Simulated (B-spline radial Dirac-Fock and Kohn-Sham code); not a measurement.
Cf³⁺: non-radiative channels of the M5 vacancy

System: the Cf³⁺ ion in the configuration 1s2 2s2 2p6 3s2 3p6 3d10 4s2 4p6 4d10 4f14 5s2 5p6 5d10 5f9 6s2 6p6.

Input of the calculation (task.json; shells as n, l, electrons):

```json
{"items": [{
  "Z": 98,
  "q": 3,
  "cfg": [[1, 0, 2], [2, 0, 2], [2, 1, 6], [3, 0, 2], [3, 1, 6], [3, 2, 10], [4, 0, 2], [4, 1, 6], [4, 2, 10], [4, 3, 14], [5, 0, 2], [5, 1, 6], [5, 2, 10], [5, 3, 9], [6, 0, 2], [6, 1, 6]],
  "A": 251,
  "rrms": 5.8435,
  "do": ["binding", "quiet", "decay"],
  "holes": ["K", "L1", "L2", "L3", "M1", "M2", "M3", "M4", "M5", "N1", "N2", "N3", "N4", "N5", "N6", "N7"]
}]}
```

Launch: `python xray_run.py task.json out`

Model: one-electron (LDA, Dirac) transition rates at Dirac-Fock energies. Program: a B-spline atomic structure program. Kinetic energies are configuration averages from the vacuum level; the two-hole energies are estimated from single-hole states.

```tsv
transition	kinetic energy (eV)	width (meV)	share (%)
M5-N1N5	1415.7	127	3.1
M5-N2N5	1604.9	128	3.1
M5-N1N7	1826.9	74.9	1.8
M5-N3N5	1943.7	180	4.3
M5-N2N7	2017.0	50.1	1.2
M5-N4N5	2240.4	262	6.3
M5-N5N5	2301.3	287	6.9
M5-N4N7	2653.1	162	3.9
M5-N5N6	2697.7	253	6.1
M5-N5N7	2716.3	411	9.9
M5-N6N7	3109.7	736	17.7
M5-N5O4	3113.0	53.1	1.3
M5-N5O5	3126.4	97.1	2.3
M5-N7N7	3126.8	501	12.0
M5-N7O5	3540.1	64.6	1.6
M5-N7O7	3671.8	61.9	1.5
```

The listed channels hold 83 % of the non-radiative rate. Summed by principal shells, of 4.16 eV in all: MNN 79.8 %, MNO 18.3 %, MOO 1.1 %, MNP 0.7 %.
